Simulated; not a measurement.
Basis sets compared for C6H16CuN6S2 (relaxed from a model of trans-Cu(NCS)2(en)2, whose bonding it doesn't keep). The state is a doublet with charge 0. Geometry PBE-D4/def2-SVP. The program on 2 threads of AMD EPYC 7R13 on a shared host and a share (18 GiB) of an NVIDIA H100 80GB HBM3; times are rough, and most runs start from earlier orbitals.

```csv
atom,x (Å),y (Å),z (Å)
C1,-1.077,-2.374,0.566
C2,0.871,2.583,-1.190
C3,-2.321,1.623,0.254
C4,-2.549,0.598,-0.853
C5,2.729,-0.983,-0.264
C6,2.281,-1.429,1.128
Cu7,0.211,0.314,0.027
N8,-0.685,-2.540,-0.551
N9,1.335,2.170,-0.158
N10,-1.304,1.075,1.171
N11,-1.251,0.267,-1.464
N12,1.526,-0.791,-1.086
N13,1.284,-0.476,1.651
S14,-1.592,-2.114,2.119
S15,0.179,3.065,-2.595
H16,-1.649,0.231,1.687
H17,-0.970,1.777,1.841
H18,-3.275,1.860,0.774
H19,-1.925,2.562,-0.186
H20,-2.971,-0.332,-0.419
H21,-3.280,0.989,-1.594
H22,-0.968,0.974,-2.176
H23,-1.246,-0.691,-1.842
H24,0.967,-1.667,-1.200
H25,1.733,-0.364,-1.997
H26,3.430,-1.730,-0.699
H27,3.256,-0.008,-0.206
H28,1.787,-2.419,1.060
H29,3.159,-1.541,1.800
H30,1.720,0.319,2.136
H31,0.594,-0.948,2.268
```

Single mean-field runs in def2-TZVP are fitted with def2-universal-jkfit. In the doublet geometry the species has come apart into loosely held pieces. No other spin state of charge 0 was run.

Binding counts from free atoms (C triplet, Cu doublet, N quartet, S triplet, H doublet) in the same basis, without a counterpoise term.

```csv
level,functions,energy (Eh),HOMO (eV),LUMO (eV),binding per atom (eV),wall time
PBE-D4/def2-SVP,315,-3001.6499,-4.80,-4.18,4.20,6.5 s
PBE0-D4/def2-SVP,315,-3001.7516,-6.03,-2.82,4.08,5.5 s
```

(1) Estimate the rows for PBE-D4/def2-TZVP (with forces), PBE0-D4/def2-TZVP.

Answers

(1) 
```tsv
level	functions	energy (Eh)	HOMO (eV)	LUMO (eV)	binding per atom (eV)	wall time
PBE-D4/def2-TZVP (with forces)	587	-3002.7921	-5.00	-4.30	4.13	7.5 s
PBE0-D4/def2-TZVP	587	-3002.8761	-6.22	-2.76	4.01	7.5 s
```
